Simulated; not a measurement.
Task: Valence configurations of Sg2+ (all share [Rn]). Method: scalar-relativistic Kohn-Sham, r2SCAN, spin-polarised, spherical densities, finite nucleus; open shells are filled with parallel spins first (spin-orbit coupling, left out, can overturn this in heavy ions); meta-GGA in the generalised Kohn-Sham scheme; Fermi nuclear charge, rms radius 5.97 fm (estimated from 0.836 A^(1/3) + 0.57 fm); computed with a radial shooting solver on a logarithmic mesh with Libxc functionals. Order these by energy: 5f14 6d2 7s2; 5f13.5 6d3 7s1.5; 5f13.5 6d3 7s1 7p0.5; 5f14 6d2 7s1 7p1; 5f14 6d2.5 7s1.5; 5f14 6d4; 5f14 6d3 7s1; 5f14 6d3 7p1; 5f13 6d4 7s1; 5f12 6d2.5 7s1.5 7p2.

Result: From the lowest, in eV above it: 5f14 6d3 7s1 0.000; 5f14 6d2.5 7s1.5 0.942; 5f14 6d2 7s2 1.267; 5f14 6d4 1.641; 5f14 6d2 7s1 7p1 8.308; 5f14 6d3 7p1 9.454; 5f13.5 6d3 7s1.5 15.126; 5f13.5 6d3 7s1 7p0.5 18.248; 5f13 6d4 7s1 28.442; 5f12 6d2.5 7s1.5 7p2 87.021. NIST lists [Rn] 5f14 6d3 7s1 as the ground configuration; this level of theory agrees among the configurations tried. The energies are those of spherical high-spin densities, not of single terms.

Cost: 10 timed runs behind this took 0.39 to 0.46 s of wall time each (median 0.44 s), on one thread (processor not recorded).
